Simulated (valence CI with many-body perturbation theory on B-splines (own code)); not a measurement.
**At⁶¹⁺: magnetic and hyperfine properties of the levels**

Calculated by configuration interaction combined with many-body perturbation theory (CI+MBPT): six valence electrons over a frozen Dirac-Fock core [Ar], a basis of 7 s, 7 p, 8 d, 6 f, 4 g, 1 h functions for each j, with the one-electron correlation potential Σ1, the two-electron term Σ2, the three-electron term Σ3, Breit, model QED; selected CI, second order for the rest, scaled by the run's own slope (own B-spline code, finite nucleus).

No measured spectrum was set against this ion. As an estimate, large intervals hold to a few tenths of a per cent, small ones and those within an open d or f shell to about a per cent. Core correlation moves these levels by up to 19000 cm⁻¹, and in measured spectra 5 to 20 % of such shifts remained as error; rates that hang on mixing are uncertain with them. Among the levels kept, up to 1100 cm⁻¹ of a level comes from second order outside the variational space, and about a tenth of that is noise between levels of different J, which matters for small intervals. The list stops below the first excitations out of the core. Only levels of the ground parity were solved; by the run's estimate the other parity begins above the list, which can be wrong where configurations are misplaced.

A/g_I is the dipole constant over the nuclear g factor μ/I (μ in nuclear magnetons, uniformly magnetised nucleus), B/Q the quadrupole constant per barn. Both hold the static response of the core; the bare values leave it out. Large factors of s and p1/2 electrons are usually good to 5 to 10 %; those of open d and f shells near neutrality can be off by tens of per cent, and small factors of p3/2, d and f electrons come from cancelling terms and can be off by a factor of two or in sign, in half-filled shells by more. B is blank for J = 1/2, where it vanishes, and for nearly pure S terms. Energies count from the lowest level. Levels with J = 0 are left out.

Levels are named by their leading jj configuration (3d3/2^4 stands for four electrons in 3d with j = 3/2), which in mixed levels can hold well under half, so a name can repeat and another be missing. Letters in brackets count levels of one name in rising energy.

| Level | E (cm⁻¹) | g | A/g_I (MHz) | A/g_I bare | B/Q (MHz/b) | B/Q bare |
| --- | --- | --- | --- | --- | --- | --- |
| (3d3/2^4 3d5/2^2) J=4 | 0 | 1.214 | 62100 | 63500 | 109000 | 109000 |
| (3d3/2^4 3d5/2^2) J=2 | 79585 | 1.232 | 61100 | 62600 | -69500 | -69800 |
| (3d3/2^3 3d5/2^3) J=3 [a] | 1030300 | 1.310 | 39000 | 40800 | 900 | 754 |
| (3d3/2^3 3d5/2^3) J=4 [a] | 1034300 | 1.178 | 64800 | 66000 | 98100 | 98900 |
| (3d3/2^3 3d5/2^3) J=1 [a] | 1080100 | 1.226 | 66700 | 68100 | -40600 | -40700 |
| (3d3/2^3 3d5/2^3) J=6 | 1103500 | 1.091 | 89800 | 90500 | -114000 | -115000 |
| (3d3/2^3 3d5/2^3) J=5 | 1107000 | 1.122 | 79700 | 80600 | 57300 | 57800 |
| (3d3/2^3 3d5/2^3) J=2 [a] | 1180900 | 0.994 | 108000 | 109000 | -80100 | -80400 |
| (3d3/2^3 3d5/2^3) J=3 [b] | 1194900 | 1.063 | 95300 | 96000 | 11800 | 11600 |
| (3d3/2^3 3d5/2^3) J=4 [b] | 1331500 | 1.045 | 100000 | 101000 | -97600 | -98400 |
| (3d3/2^3 3d5/2^3) J=1 [b] | 1344500 | 1.256 | 35100 | 36500 | 81600 | 82000 |
| (3d3/2^3 3d5/2^3) J=2 [b] | 1348300 | 1.110 | 83000 | 83900 | 155000 | 156000 |
| (3d3/2^3 3d5/2^3) J=3 [c] | 1352100 | 1.051 | 99100 | 99700 | -130000 | -131000 |
| (3d3/2^2 3d5/2^4) J=2 [a] | 2108900 | 1.416 | 8310 | 10600 | -35200 | -35400 |
| (3d3/2^2 3d5/2^4) J=4 [a] | 2158700 | 1.097 | 84100 | 84900 | 28600 | 29000 |
| (3d3/2^2 3d5/2^4) J=3 [a] | 2189700 | 1.197 | 59500 | 60700 | -37600 | -37800 |
| (3d3/2^2 3d5/2^4) J=5 | 2197700 | 1.080 | 91800 | 92500 | -80100 | -80500 |
| (3d3/2^2 3d5/2^4) J=6 | 2223900 | 1.044 | 99400 | 99900 | -111000 | -111000 |
| (3d3/2^2 3d5/2^4) J=3 [b] | 2269900 | 0.977 | 113000 | 114000 | -1230 | -1210 |
| (3d3/2^2 3d5/2^4) J=1 | 2286200 | 0.972 | 116000 | 116000 | -34800 | -34900 |
| (3d3/2^2 3d5/2^4) J=4 [b] | 2300800 | 1.032 | 104000 | 105000 | 7520 | 7400 |
| (3d3/2^2 3d5/2^4) J=2 [b] | 2319400 | 1.042 | 100000 | 101000 | -73100 | -73600 |
| (3d3/2^2 3d5/2^4) J=2 [c] | 2436500 | 0.891 | 135000 | 134000 | 3650 | 3770 |
| (3d3/2^2 3d5/2^4) J=4 [c] | 2482200 | 1.149 | 72200 | 73200 | -133000 | -134000 |

Timing: the run behind this took 4.8 min on one thread of Intel Xeon at 2.3 GHz. The host was shared, so the time is rough.
